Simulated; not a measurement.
Values are calculated unless marked as measured or tabulated.
Task: U XXV, 68 electrons, occupied as [Xe] 4f14. Code: a radial shooting solver on a logarithmic mesh with Libxc functionals. Model: non-relativistic Kohn-Sham, exchange-only B88, spin-polarised, spherical densities, point nucleus; relativity is left out, which matters for an element this heavy. Some entries of the table are withheld. Estimate them.

orbital  occ.  eigenvalue (hartree)  <1/r> (bohr^-1)  <r> (bohr)
1s          2             -3713.382            91.44     0.01644
2s          2             -661.5739            21.69     0.06878
2p          6             -640.8082              (1)         (2)
3s          2             -182.1882            8.544         (3)
3p          6             -172.0418            8.509      0.1623
3d         10             -153.1130            8.461      0.1406
4s          2             -60.94883            3.889      0.3635
4p          6             -56.25727            3.816      0.3625
4d         10             -47.52112            3.672      0.3577
4f         14             -35.43552            3.448      0.3418
5s          2             -27.42629            1.948      0.7032
5p          6             -25.45542            1.885      0.7206

Result: 
(1) 2p <1/r> (bohr^-1): 21.73
(2) 2p <r> (bohr): 0.05800
(3) 3s <r> (bohr): 0.1711

The calculation behind this took 0.25 s on one thread (processor not recorded).
